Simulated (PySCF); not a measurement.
BiF2 (SMILES [F][Bi+][F]), charge +1, singlet, at a GFN2-xTB geometry (such geometries of metal compounds can be far from the true shape) (core potentials on Bi); B3LYP/def2-SVP, IEF-PCM(n-hexane) in PySCF.

PySCF was given this input:
```python
from pyscf import gto, scf, dft, solvent

mol = gto.Mole()
mol.atom = '''
    Bi    0.18932082    0.11796992    0.11312715
    F    -1.01058141    0.49679549   -1.37668302
    F    -0.73537727   -1.58474032    0.33339926
'''
mol.basis = 'def2-svp'
mol.ecp = {'Bi': 'def2-svp'}
mol.charge = 1
mol.verbose = 4
mol.build()

mf = dft.RKS(mol)
mf.xc = 'b3lyp'
mf = mf.PCM()
mf.with_solvent.method = 'IEF-PCM'
mf.with_solvent.eps = 1.8819
mf.with_solvent.vdw_scale = 1.4
mf.kernel()
```

What the program printed (banner, timings and long lists left out):

```
PySCF version 2.14.0

[INPUT] verbose = 4
[INPUT] num. atoms = 3
[INPUT] num. electrons = 40
[INPUT] charge = 1
[INPUT] spin (= nelec alpha-beta = 2S) = 0
[INPUT] symmetry False subgroup None
[INPUT] Mole.unit = angstrom
[INPUT] Symbol           X                Y                Z      unit          X                Y                Z       unit  Magmom
[INPUT]  1 Bi     0.189320820000   0.117969920000   0.113127150000 AA    0.357764499478   0.222930839737   0.213779330753 Bohr   0.0
[INPUT]  2 F     -1.010581410000   0.496795490000  -1.376683020000 AA   -1.909722091477   0.938807416019  -2.601553868139 Bohr   0.0
[INPUT]  3 F     -0.735377270000  -1.584740320000   0.333399260000 AA   -1.389661638530  -2.994725183356   0.630033291533 Bohr   0.0

nuclear repulsion = 128.172634323945
number of shells = 22
number of NR pGTOs = 109
number of NR cGTOs = 54
basis = def2-svp
ecp = {'Bi': 'def2-svp'}

******** <class 'pyscf.solvent._attach_solvent.PCMRKS'> ********
method = PCMRKS
initial guess = minao
damping factor = 0
level_shift factor = 0
DIIS = <class 'pyscf.scf.diis.CDIIS'>
diis_start_cycle = 1
diis_space = 8
diis_damp = 0
SCF conv_tol = 1e-09
SCF conv_tol_grad = None
SCF max_cycles = 50
direct_scf = True
direct_scf_tol = 1e-13
XC library pyscf.dft.libxc version 7.1.2
    S. Lehtola, C. Steigemann, M. J. T. Oliveira, and M. A. L. Marques,  SoftwareX 7, 1–5 (2018)
XC functionals = b3lyp
    P. J. Stephens, F. J. Devlin, C. F. Chabalowski, and M. J. Frisch,  J. Phys. Chem. 98, 11623 (1994)
radial grids:
    Treutler-Ahlrichs [JCP 102, 346 (1995); DOI:10.1063/1.469408] (M4) radial grids

becke partition: Becke, JCP 88, 2547 (1988); DOI:10.1063/1.454033
pruning grids: <function nwchem_prune>
grids dens level: 3
symmetrized grids: False
atomic radii adjust function: <function treutler_atomic_radii_adjust>
small_rho_cutoff = 0
******** <class 'pyscf.solvent.pcm.PCM'> (In testing) ********

WARN: PCM is an experimental feature. It is still in testing.
Features and APIs may be changed in the future.

lebedev_order = 29 (302 grids per sphere)
eps = 1.8819
frozen = False
Set gradient conv threshold to 3.16228e-05
Initial guess from minao.
tot grids = 51968
PCM E_diel = -0.0975259328122013
Solvent Energy = -0.0975259328122013
init E= -387.832829510624
  HOMO = -0.788697212646354  LUMO = -0.657861928945035  gap/eV = 3.56021
PCM E_diel = -0.0423810041607898
Solvent Energy = -0.0423810041607898
cycle= 1 E= -413.589650404407  delta_E= -25.8  |g|= 1.43  |ddm|= 12.9
  HOMO = -0.478961292497271  LUMO = -0.220547838610223  gap/eV = 7.03179
PCM E_diel = -0.052103033694873
Solvent Energy = -0.052103033694873
cycle= 2 E= -413.823182511075  delta_E= -0.234  |g|= 0.909  |ddm|=    4
  HOMO = -0.478149861154016  LUMO = -0.314654629083176  gap/eV = 4.44893
PCM E_diel = -0.0427543088048348
Solvent Energy = -0.0427543088048348
cycle= 3 E= -413.919895940298  delta_E= -0.0967  |g|= 0.591  |ddm|=  1.5
  HOMO = -0.541897116209177  LUMO = -0.320186889857187  gap/eV = 6.03304
PCM E_diel = -0.0472103311464362
Solvent Energy = -0.0472103311464362
cycle= 4 E= -413.981884208934  delta_E= -0.062  |g|= 0.071  |ddm|= 0.435
  HOMO = -0.533750303749564  LUMO = -0.319726691173599  gap/eV = 5.82388
PCM E_diel = -0.046403161950503
Solvent Energy = -0.046403161950503
cycle= 5 E= -413.98291221299  delta_E= -0.00103  |g|= 0.0098  |ddm|= 0.0707
  HOMO = -0.534769569632427  LUMO = -0.319516229095509  gap/eV = 5.85734
PCM E_diel = -0.0464991235923478
Solvent Energy = -0.0464991235923478
cycle= 6 E= -413.982934923728  delta_E= -2.27e-05  |g|= 0.00102  |ddm|= 0.0101
  HOMO = -0.534883011265214  LUMO = -0.319489694247508  gap/eV = 5.86115
PCM E_diel = -0.0465090797283369
Solvent Energy = -0.0465090797283369
cycle= 7 E= -413.982935130465  delta_E= -2.07e-07  |g|= 0.000121  |ddm|= 0.000886
  HOMO = -0.534880092794115  LUMO = -0.319498024111862  gap/eV = 5.86084
PCM E_diel = -0.0465080641291428
Solvent Energy = -0.0465080641291428
cycle= 8 E= -413.982935132508  delta_E= -2.04e-09  |g|= 7.79e-05  |ddm|= 0.000128
  HOMO = -0.534879590105505  LUMO = -0.319499210278703  gap/eV = 5.86080
PCM E_diel = -0.04650792641836
Solvent Energy = -0.04650792641836
cycle= 9 E= -413.982935133617  delta_E= -1.11e-09  |g|= 7.86e-06  |ddm|= 5.63e-05
  HOMO = -0.534879158043055  LUMO = -0.319499433417754  gap/eV = 5.86078
PCM E_diel = -0.0465079122565166
Solvent Energy = -0.0465079122565166
cycle= 10 E= -413.982935133627  delta_E= -1.06e-11  |g|= 6.5e-07  |ddm|= 6.33e-06
  HOMO = -0.534878917284679  LUMO = -0.319499393321031  gap/eV = 5.86078
PCM E_diel = -0.0465078965800013
Solvent Energy = -0.0465078965800013
Extra cycle  E= -413.982935133627  delta_E= 3.41e-13  |g|= 1.25e-06  |ddm|= 1.54e-06
converged SCF energy = -413.982935133627
```
